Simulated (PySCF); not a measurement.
## Radial density of Rn(2+) (radon, charge +2)

BP86, [Xe] 4f14 5d10 6s2 6p3 7s1, high-spin 5S determinant (an excited configuration). Calculation: PySCF 2.14, in aug-cc-pwCVTZ-DK3 (11s10p8d5f1g, 125 functions); the spin-free X2C one-electron Hamiltonian (Gaussian nucleus).

```tsv
r (bohr)	4πr²ρ (e/bohr)	4πr²(ρα − ρβ)
0.0135	115.4	0.0186
0.0227	110.5	0.0459
0.0382	158.0	0.0519
0.0642	143.4	-0.0068
0.108	146.5	0.0924
0.182	115.2	-0.0015
0.306	106.9	0.1957
0.514	52.18	0.1507
0.865	27.57	0.1387
1.45	8.746	1.1998
2.45	2.234	1.5130
4.12	0.4461	0.4372
6.92	0.02697	0.0270
11.6	1.611e-05	0.0000
```

Densities and radii are taken from the X2C orbitals without a picture-change correction, which distorts them close to the nucleus.

Spin-orbit coupling, which splits the p, d and f shells strongly at this Z, is absent. Spin-orbit coupling is strong in this species (close to jj coupling), so the high-spin LS determinant is a model state, not a physical level. The outer electron is Rydberg-like, and this basis confines it to a smaller radius and binds it less than a complete one would.

Where is the radial spin density 4πr²(ρα − ρβ) most negative, and why is it negative at all?

Around r = 0.0642 bohr, down to -0.0068 e/bohr: exchange with the open shell polarises the paired shells in an unrestricted calculation.
